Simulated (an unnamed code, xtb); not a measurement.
One start, two levels: [HfCl3(OSiH3)]+ (intended: bonds 3 Cl–Hf, 1 Hf–O, 3 H–Si, 1 O–Si), every atom displaced at random, sigma 0.30 A.

```xyz
9

Hf    -0.5405     1.2427     0.4100
Cl    -0.8962     3.3725     0.6220
Cl     1.0894     1.4556     2.2461
Cl    -1.4337    -0.3830     1.4339
O      0.6723     0.7287    -0.6159
Si     0.3197    -1.1061    -1.0333
H      1.0717    -1.9738     0.4723
H      1.0955    -1.2990    -1.9857
H     -1.3783    -2.0375    -1.5494
```
Charge +1, spin multiplicity 2.

With GFN2-xTB as run in xtb the first stationary point (minimum) lies 4.01 eV below the start; the intended bonds are there, with Hf–O–Si bent; point group C1.

### Question
What does B3LYP (VWN5)/def2-TZVP with def2 ECPs, unrestricted in the unnamed code give from the same start?

### Answer
The same bonds in a different shape: the first stationary point (minimum) lies 7.17 eV below the start; Hf–O–Si opens to nearly linear; point group Cs. No bond breaks: the Hf1···Si6 contact across the oxygen, short enough to pass the distance rule at the start and in the bent GFN2-xTB structure, only lengthens beyond it.
Bond lengths (Å): Hf1–Cl2 2.348, Hf1–Cl3 2.317, Hf1–Cl4 2.317, Hf1–O5 2.010, O5–Si6 1.644, Si6–H7 1.549, Si6–H8 1.475, Si6–H9 1.475; angles (°): Cl2–Hf1–Cl3 113.0, Cl2–Hf1–Cl4 113.0, Cl2–Hf1–O5 100.0, Cl3–Hf1–Cl4 112.6, Cl3–Hf1–O5 108.7, Cl4–Hf1–O5 108.7, Hf1–O5–Si6 179.2, O5–Si6–H7 97.1, O5–Si6–H8 111.7, O5–Si6–H9 111.7, H7–Si6–H8 107.5, H7–Si6–H9 107.4, H8–Si6–H9 119.0. Spin–orbit coupling is left out, which matters for heavy atoms. The multiplicity was held at 2; other spin states were not compared, and one may lie lower.
GFN2-xTB: This xTB method has no spin polarisation; the multiplicity only sets the occupations.
B3LYP (VWN5): <S²> = 0.76. Bonds are judged by distance (1.2 times the sum of covalent radii, 1.32 for bridging hydrogen, 1.5 where pieces are held stiffly; atoms across a flat four-ring of two O, N, S or halogen bridges, and doubly bridged s-block atoms, are not joined).
